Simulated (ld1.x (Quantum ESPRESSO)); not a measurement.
# PBE ultrasoft dataset for Ir (Z = 77), scalar-relativistic all-electron reference.

ld1.x (Quantum ESPRESSO) 7.5 input, shortened:

```
&input
   title='Ir', zed=77., rel=1, dft='PBE', iswitch=3,
   config='[Xe] 4f14 5d7 6s1.5 6p0.5'
 /
 &inputp
   pseudotype=3, tm=.true., lloc=-2, rcloc=1.35,
   nlcc=.false.
 /
6
5S  1  0   2.00   0.00  1.75  1.95  0.0
6S  2  0   1.50   0.00  1.75  1.95  0.0
5P  2  1   6.00   0.00  1.50  1.70  0.0
6P  3  1   0.50   0.00  1.50  1.70  0.0
5D  3  2   7.00   0.00  1.65  2.00  0.0
5D  3  2   0.00   0.10  1.65  2.00  0.0
 &test
   configts(1)='5s2 5p6 5d7 6s1.5 6p0.5'
 /
```

(1) Is the overlap operator S = 1 + Σ q|β⟩⟨β| positive definite (Bessel basis up to 400 Ry)?

(2) Tests: 5s2 5p6 5d7 6s2 6p0; 5s2 5p6 5d7 6s1 6p0; 5s2 5p6 5d7 6s0 6p0; 5s2 5p6 5d7 6s0 6p1; 5s2 5p6 5d5 6s0 6p0; 5s2 5p6 5d6 6s2 6p0; 5s2 5p6 5d8 6s1 6p0. Which has the largest error in its energy relative to the reference configuration, and how large is it?

## Answers

(1) No: its lowest eigenvalue is -0.006, in the s channel, so the generalised eigenproblem breaks down once the basis is large enough.

(2) 5s2 5p6 5d5 6s0 6p0, with +9784 meV (all-electron minus pseudo) on +98.86 eV.

A Bessel basis up to 400 Ry misses an occupied level by 0.99 Ry, so cutoffs and ghosts were not judged. Its overlap operator is not positive definite in a basis up to 400 Ry (lowest eigenvalue s -0.01), so the file is unfit for use: the generalised eigenproblem breaks down once the basis is large enough, and its test numbers describe a broken file. The potential misses its own reference levels by up to 2.0 eV, so it is not fit for use.

Cost: the calculation behind this took 4.4 s (wall time) on one thread (processor not recorded).
